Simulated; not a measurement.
The gradient vanishes at this geometry of C3H7Al (point group Cs).

```xyz
11

C      1.7997    -0.7111     0.3976
C      1.4477     0.4835    -0.0926
Al    -0.4085     0.9907    -0.4143
C     -1.8525    -0.2749    -0.0163
H      1.0642    -1.4722     0.6459
H      2.8339    -0.9966     0.5783
H      2.2657     1.1722    -0.3072
H     -0.7173     2.4339    -0.9980
H     -1.7406    -1.2031    -0.5862
H     -1.8551    -0.5600     1.0409
H     -2.8371     0.1373    -0.2483
```
Charge 0, spin multiplicity 1.

Question: Minimum or saddle, according to B3LYP (VWN5)/def2-TZVP, restricted?

Answer: First-order saddle, 46i cm⁻¹. Vibrational wavenumbers (cm⁻¹): 46i, 102, 122, 303, 329, 477, 564, 601, 674, 677, 770, 1011, 1016, 1068, 1234, 1295, 1442, 1452, 1455, 1630, 1906, 3011, 3067, 3078, 3091, 3092, 3158. The lowest imaginary mode moves mainly H10, H9, H11. Stepping along it and relaxing lowers the energy by 0.13 kcal/mol: the bonds are kept (that point against this one: another conformation, C–Al–C–H torsions 1/121/122/180° against 59/60/180°), and the point group is then Cs (minimum). The multiplicity was held at 1; other spin states were not compared, and one may lie lower.
